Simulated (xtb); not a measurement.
The aim was a calculation of BaCl (SMILES [Cl][Ba]), doublet, geometry from GFN2-xTB (such geometries of metal compounds can be far from the true shape) (the spin is typed, not shown lowest) with GFN2-xTB in xtb 6.7.1.

xtb was given this input:
```
$ xtb mol.xyz --gfn 2 --chrg 0 --uhf 1 --json

# file mol.xyz
2

Ba   -0.00000000   -0.00000000   -1.10651101
Cl    0.00000000    0.00000000    3.64497745
```

Output, abridged:

```
   ID    Z sym.   atoms
    1   56 Ba     1
    2   17 Cl     2

           -------------------------------------------------
          |                Calculation Setup                |
           -------------------------------------------------

molecular fragmentation (1/2 indicates fragments):
12
# atoms in fragment 1/2:     1     1
 fragment masses (1/2) :      137.33       35.45
CMA distance (Bohr)    :   8.979
constraining FC (au)   :  0.0500

           -------------------------------------------------
          |                 G F N 2 - x T B                 |
           -------------------------------------------------

          ...................................................
          :                      SETUP                      :
          :.................................................:
          :  # basis functions                  20          :
          :  # atomic orbitals                  18          :
          :  # shells                            6          :
          :  # electrons                         9          :
          :  max. iterations                   250          :
          :  Hamiltonian                  GFN2-xTB          :
          :  restarted?                      false          :
          :  GBSA solvation                  false          :
          :  PC potential                    false          :
          :  electronic temp.          300.0000000     K    :
          :  accuracy                    1.0000000          :
          :  -> integral cutoff          0.2500000E+02      :
          :  -> integral neglect         0.1000000E-07      :
          :  -> SCF convergence          0.1000000E-05 Eh   :
          :  -> wf. convergence          0.1000000E-03 e    :
          :  Broyden damping             0.4000000          :
          :  net charge                          0          :
          :  unpaired electrons                  1          :
          ...................................................

 iter      E             dE          RMSdq      gap      omega  full diag
   1      6.6318194  0.663182E+01  0.194E+02    1.66       0.0  T
   2     -3.6147568 -0.102466E+02  0.768E+01    0.00       1.0  T
   3     -3.6279471 -0.131903E-01  0.578E+01    0.00       1.0  T
   4     -4.9119547 -0.128401E+01  0.548E+01    6.72       1.0  T
   5     -3.6340757  0.127788E+01  0.459E+01    0.00       1.0  T
   6      7.2914160  0.109255E+02  0.186E+02    2.45       1.0  T
[...]
         :: total energy              -5.008293961806 Eh    ::
[...]
        11                         -0.0675728              -1.8388
        12                         -0.0675728              -1.8388
        13                         -0.0614230              -1.6714
        14                          0.1335778               3.6348
        15                          0.1335778               3.6348
        16                          0.1336149               3.6358
       ...                                ...                  ...
        18                          0.1336496               3.6368
      -------------------------------------------------------------
                  HL-Gap            0.0781160 Eh            2.1256 eV
             Fermi-level           -0.3231788 Eh           -8.7941 eV

     #   Z          covCN         q      C6AA      α(0)
     1  56 Ba       0.001     0.518  5802.564   282.640
     2  17 Cl       0.001    -0.518   108.848    15.878

 Mol. C6AA /au·bohr⁶  :       7092.219633
 Mol. C8AA /au·bohr⁸  :    1934507.390764
 Mol. α(0) /au        :        298.517608

Wiberg/Mayer (AO) data.
largest (>0.10) Wiberg bond orders for each atom

 ---------------------------------------------------------------------------
     #   Z sym  total        # sym  WBO       # sym  WBO       # sym  WBO
 ---------------------------------------------------------------------------
     1  56 Ba   0.325 --     2 Cl   0.325
     2  17 Cl   0.325 --     1 Ba   0.325
 ---------------------------------------------------------------------------

Topologies differ in total number of bonds
Writing topology from bond orders to xtbtopo.mol

molecular dipole:
                 x           y           z       tot (Debye)
 q only:        0.000       0.000      -4.653
   full:        0.000      -0.000      -4.554      11.575
molecular quadrupole (traceless):
                xx          xy          yy          xz          yz          zz
 q only:       11.159       0.000      11.159       0.000       0.000     -22.318
  q+dip:       10.581       0.000      10.581      -0.000       0.000     -21.162
   full:       11.821      -0.000      11.821      -0.000       0.000     -23.642

           -------------------------------------------------
          | TOTAL ENERGY               -5.008293961806 Eh   |
          | GRADIENT NORM               0.017469755649 Eh/α |
          | HOMO-LUMO GAP               2.125643354429 eV   |
           -------------------------------------------------

normal termination of xtb
```

Problem. Diagnose this run.

Solution. Coordinates in bohr were typed where the program reads ångström. The run ends without an error, but with the wrong result: -5.00829 Eh against -5.07507 Eh for the correct input (41.90 kcal/mol). Signs: gap 2.13 eV in place of 3.65 eV; gradient norm 0.017 Eh/bohr in place of 0.000 Eh/bohr. Mend: convert the coordinates to ångström or declare the unit.
```diff
-Ba   -0.00000000   -0.00000000   -1.10651101
-Cl    0.00000000    0.00000000    3.64497745
+Ba    -0.00000000    -0.00000000    -0.58554041
+Cl     0.00000000     0.00000000     1.92883900
```
